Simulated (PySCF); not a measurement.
Species: Ag(PMe3)(OH), C3H10AgOP (singlet state).
Bonds: Ag1–P2, Ag1–O15, P2–C3, P2–C4, P2–C5. Hydrogens: H6, H7, H8 on C3; H9, H10, H11 on C4; H12, H13, H14 on C5; H16 on O15.

Computed with PySCF, PBE0-D3(BJ)/def2-SVP geometry optimisation, gas phase, def2 core potentials past Kr.

Task: What internal coordinates does the optimisation give?

Result: 
| bond | length (bohr) |
| --- | --- |
| Ag1–P2 | 4.377 |
| Ag1–O15 | 3.752 |
| P2–C3, P2–C4, P2–C5 | 3.457 |
| C3–H6 and 8 like bonds | 2.079 |
| O15–H16 | 1.820 |

Bonds in one row agree within 0.02 bohr and their mean is given. A selection of angles:
| angle | degrees |
| --- | --- |
| P2–Ag1–O15 | 177.2 |
| Ag1–P2–C3 | 115.0 |
| C3–P2–C4 | 103.2 |
| P2–C3–H6 | 111.5 |
| P2–C3–H7 | 109.2 |
| H6–C3–H7 | 109.4 |
| H7–C3–H8 | 108.0 |
| Ag1–O15–H16 | 109.6 |

P2 (phosphorus bonded to Ag and 3 C) is distorted tetrahedral (angles from 103.1° to 115.6°). All 3 C–P bonds measure 1.829 Å. Ag1 (silver bonded to O and P) is almost linear (angle 177.2°).

Whether it is a minimum is left open (no frequencies).

On one thread of an Arm Neoverse V1, shared host with 32 logical CPUs at a one-minute load of 10, this took 92 s wall and 0.64 GiB of memory at its peak. This is the geometry optimisation.
